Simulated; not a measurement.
Reactions of `O[B]([GeH3])CCl`.

Isolated molecules relaxed with PBE0-D4/def2-TZVP; ΔE leaves out vibrations. CCSD(T)/CBS is the MP2 limit (def2-TZVPP, def2-QZVPP) plus CCSD(T) − MP2 in def2-TZVPP, frozen cores. This one scheme is used for every species. Functionals use def2-TZVPP. Elements past krypton have def2 core potentials. For Br, Ge, I, Se outer-core shells are correlated without core-valence functions, which leaves a few kJ/mol of doubt a bond. Scalar relativity is left out up to krypton. Each species was taken in one conformer, which may not be the lowest.

```tsv
reaction	HF/CBS(def2) (kcal/mol)	ωB97M-V (kcal/mol)	CCSD(T)/CBS(def2) (kcal/mol)
`O[B]([GeH3])CCl` + `B1O[SiH2]1` → `OBCCl` + `[GeH3][B]1O[SiH2]1`	-7.0	-6.5	-6.6
`O[B]([GeH3])CCl` + HBr → `ClCBr` + `O[BH][GeH3]`	16.2	18.0	17.8
`O[B]([GeH3])CCl` + `OBF` → `FB[O][GeH3]` + `OBCCl`	-18.2	-11.9	-10.9
`O[B]([GeH3])CCl` + `C1=CN1` → `[GeH3][N]1C=C1` + `OBCCl`	-4.2	-1.8	-1.7
`O[B]([GeH3])CCl` + `OC([SiH3])Cl` → `O[CH]([SiH3])[GeH3]` + `OB(Cl)CCl`	-32.9	-32.4	-32.2
`O[B]([GeH3])CCl` + `CCN[SiH2]Cl` → `CC[N]([GeH3])[SiH2]Cl` + `OBCCl`	-8.4	-7.4	-7.7
`O[B]([GeH3])CCl` + HI → `ClCI` + `O[BH][GeH3]`	15.4	16.5	14.8
`O[B]([GeH3])CCl` + `F[SiH](Cl)Cl` → `F[Si](Cl)(Cl)[GeH3]` + `OBCCl`	-8.3	-9.1	-8.2
`O[B]([GeH3])CCl` + `FCCF` → `FC[CH](F)[GeH3]` + `OBCCl`	1.6	0.8	1.5
`O[B]([GeH3])CCl` + H₂Se → `[GeH3][SeH]` + `OBCCl`	-23.3	-19.3	-18.4
```

Largest T1 diagnostic: 0.017, for `B1O[SiH2]1`.

Wall-clock times of runs on species here: PBE0-D4/def2-TZVP vibrational analysis (20 runs), 3.5 s to 3.5 min each. They ran on 2 to 4 threads of various AMD EPYC, Arm Neoverse and Intel Xeon processors (where recorded), plus one NVIDIA H100 GPU for one of the runs. Some shared hosts and GPUs; development build.
